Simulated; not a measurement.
Ac3+, 86 electrons, occupied as [Hg] 6p5.75 6d0.25 (fractional occupations, a model configuration). All-electron calculation, Dirac Kohn-Sham, BLYP, spin-unpolarised, spherical densities, finite nucleus; open shells fill j = l - 1/2 first; Fermi nuclear charge, rms radius 5.6697 fm. Program: a radial shooting solver on a logarithmic mesh with Libxc functionals.

X-ray form factor f0, the Fourier transform of the density (f0(0) = 86):

sin(theta)/lambda (1/angstrom),f0 (electrons)
0.05,85.046
0.1,82.418
0.15,78.690
0.2,74.493
0.25,70.303
0.3,66.372
0.4,59.492
0.5,53.661
0.6,48.567
0.8,40.223
1,33.902
1.25,27.794
1.5,23.019
2,16.902

The calculation behind this needed 0.26 s of wall time on one thread of Arm Neoverse N1. The host was shared with other jobs, which can slow a run.
